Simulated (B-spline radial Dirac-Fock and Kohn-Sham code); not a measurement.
## Relativistic shifts of the levels of Pu⁷⁸⁺

System: the Pu⁷⁸⁺ ion, configuration 1s2 2s2 2p6 3s2 3p4.

Both columns are ΔSCF binding energies of the configuration average from a radial B-spline solver: non-relativistic Hartree-Fock with a point nucleus, and Dirac-Fock with a finite nucleus and the Coulomb interaction alone, averaged over the two j levels with weights 2j+1.

| shell | Hartree-Fock (eV) | Dirac-Fock (eV) | shift (eV) | shift (%) |
| --- | --- | --- | --- | --- |
| 1s | 112724.7 | 129926.0 | +17201.25 | +15.26 |
| 2s | 25268.4 | 30265.4 | +4997.00 | +19.78 |
| 3s | 10481.1 | 12034.0 | +1552.86 | +14.82 |
| 3p | 10273.3 | 10970.4 | +697.09 | +6.79 |

Relativity binds 1s, 2s, 3s, 3p more strongly, among those listed most of all 2s in relative terms.

Values without a named source are computed, but for edge energies of neutral atoms, which are taken from tables.
